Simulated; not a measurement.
Values are calculated unless marked as measured or tabulated.
Problem. These are the eigenvalues of the occupied orbitals of an atom or ion with whole-number occupations (eV). Code: a radial shooting solver on a logarithmic mesh with Libxc functionals. Model: scalar-relativistic Kohn-Sham, r2SCAN, spin-polarised, spherical densities, finite nucleus; meta-GGA in the generalised Kohn-Sham scheme; Fermi nuclear charge, rms radius of each element as measured or else 0.836 A^(1/3) + 0.57 fm.

1s down: -135646.3
1s up: -135646.3
2s down: -26047.13
2s up: -26047.13
2p up: -21129.87
2p down: -21129.86
3s up: -6734.234
3s down: -6733.492
3p up: -5385.103
3p down: -5384.315
3d up: -4322.495
3d down: -4321.894
4s up: -1796.200
4s down: -1795.865
4p up: -1355.293
4p down: -1355.093
4d up: -948.5866
4d down: -948.3269
4f up: -532.8544
4f down: -532.2572
5s up: -421.3377
5s down: -419.3266
5p up: -282.1659
5p down: -279.3654
5d up: -144.4913
5d down: -141.1422
6s up: -72.7718
6s down: -70.1926
6p up: -39.8958
6p down: -38.2597
5f up: -19.4727
5f down: -16.4188

Which element is it, and in what charge state? The configuration may be excited. Open shells, if any, are filled with parallel spins first.

Solution. Z = 98, californium, charge +2: Cf2+ in [Rn] 5f10. The list shows which subshells hold electrons but not how many an open one holds; the 1s level, -4984.9 hartree, gives Z - s = 99.8 by -(Z - s)^2/2, which with screening and relativity narrows Z to a few neighbours, and the depths of the outer levels then fix element, charge and occupations together.

Run time: the run behind this took 0.32 s (wall time) on one thread (processor not recorded).
